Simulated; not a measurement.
One start relaxed at several levels (unnamed code in def2-TZVP; correlated levels with the program's default frozen cores; PBE unrestricted, r2SCAN unrestricted, B3LYP (VWN5) unrestricted, PBE0 unrestricted, CCSD(T) unrestricted): silicon monosulfide, multiplicity 1.

```xyz
2

Si     1.0138    -0.0071     0.0044
S     -1.0138     0.0071    -0.0044
```
Charge 0, spin multiplicity 1.

CCSD(T) started from a stationary point reached with PBE0/def2-TZVP. Bonds are judged by distance (1.2 times the sum of covalent radii, 1.32 for bridging hydrogen, 1.5 where pieces are held stiffly; atoms across a flat four-ring of two O, N, S or halogen bridges, and doubly bridged s-block atoms, are not joined).

| level | first stationary point | lowering from it (kcal/mol) | final structure | point group | S–Si bonds (Å) | lowest mode (cm⁻¹) | rough cost (core-s, shared machine) |
|---|---|---|---|---|---|---|---|
| PBE | minimum | 0.0 | same bonds | C∞v | 1.951 | 725 | 10 |
| r2SCAN | minimum | 0.0 | same bonds | C∞v | 1.937 | 751 | 30 |
| B3LYP (VWN5) | minimum | 0.0 | same bonds | C∞v | 1.939 | 746 | 20 |
| PBE0 | minimum | 0.0 | same bonds | C∞v | 1.930 | 766 | 20 |
| CCSD(T) | minimum | 0.0 | same bonds | C∞v | ___ | ___ | 200 (from a pre-relaxed start) |

### Question
Estimate the withheld CCSD(T) entries.

### Answer

- CCSD(T), S–Si bonds (Å): 1.946
- CCSD(T), lowest mode (cm⁻¹): 742

No other multiplicity that converged ends lower.
PBE, r2SCAN, B3LYP (VWN5), PBE0: At the end point <S²> = 0.00.
CCSD(T): At the end point <S²> of the reference = 0.00.
CCSD(T): The T1 diagnostic is 0.022, a warning sign for a single-reference method.
